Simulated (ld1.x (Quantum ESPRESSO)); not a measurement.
How hard is this Pt ultrasoft potential?

| Quantity | Value |
| --- | --- |
| Element | platinum |
| Generator | ld1.x (Quantum ESPRESSO) 7.5 |
| Type | ultrasoft |
| Functional | LDA (PZ) |
| Relativity | scalar-relativistic |
| Frozen core | [Kr] 4d10 4f14 |
| Valence charge | 18 |
| Reference configuration | 5s2 5p6 5d9 6s1 6p0 |
| Partial waves | 5s (bound): rcut 1.25, rcutus 1.65 bohr; 6s (bound): rcut 1.25, rcutus 1.65 bohr; 5p (bound): rcut 1.65, rcutus 1.85 bohr; 6p (bound, empty): rcut 1.65, rcutus 1.85 bohr; 5d (bound): rcut 2.00, rcutus 2.40 bohr; 5d channel at -0.15 Ry: rcut 2.00, rcutus 2.40 bohr |
| Local potential | all-electron potential smoothed inside 1.90 bohr (lloc = -2) |
| Core correction | Bessel-smoothed model core inside 0.90 bohr |
| Augmentation charge | PSQ, inside the norm-conserving radii |

The pseudo-atom Hamiltonian at the reference potential is diagonalised in spherical Bessel functions j_l(qr) that vanish at 20 bohr, with q² up to the cutoff. All-electron valence levels (Ry): 5s -7.5119, 6s -0.4387, 5p -4.1370, 6p -0.0707, 5d -0.4687.

Problem. How do the lowest levels (Ry) of each channel move with the cutoff, and are there ghosts?

Solution.

| cutoff (Ry) | s #1 | s #2 | p #1 | p #2 | d #1 | d #2 | f #1 | Σ f·Δε (mRy) |
| --- | --- | --- | --- | --- | --- | --- | --- | --- |
| 8 | -7.1364 | -0.3154 | -3.6791 | -0.0256 | -0.2728 | 0.0707 | 0.1153 | 5385.3 |
| 15 | -7.4729 | -0.3795 | -4.1013 | -0.0438 | -0.4610 | 0.0694 | 0.1153 | 420.3 |
| 21 | -7.5095 | -0.4113 | -4.1322 | -0.0501 | -0.4683 | 0.0693 | 0.1153 | 64.9 |
| 35 | -7.5113 | -0.4374 | -4.1366 | -0.0693 | -0.4687 | 0.0693 | 0.1153 | 5.4 |
| 45 | -7.5118 | -0.4385 | -4.1369 | -0.0703 | -0.4687 | 0.0693 | 0.1153 | 1.1 |
| 60 | -7.5118 | -0.4387 | -4.1370 | -0.0706 | -0.4687 | 0.0693 | 0.1153 | 0.5 |
| 400 | -7.5119 | -0.4387 | -4.1370 | -0.0706 | -0.4687 | 0.0693 | 0.1153 | 0.0 |

Result: no extra level below or beside the all-electron valence levels (s, p, d, f tested); 10 mRy is reached at 35 Ry and 1 mRy at 50 Ry.

Run time: the calculation behind this took 3.3 s of wall time on one thread (processor not recorded).
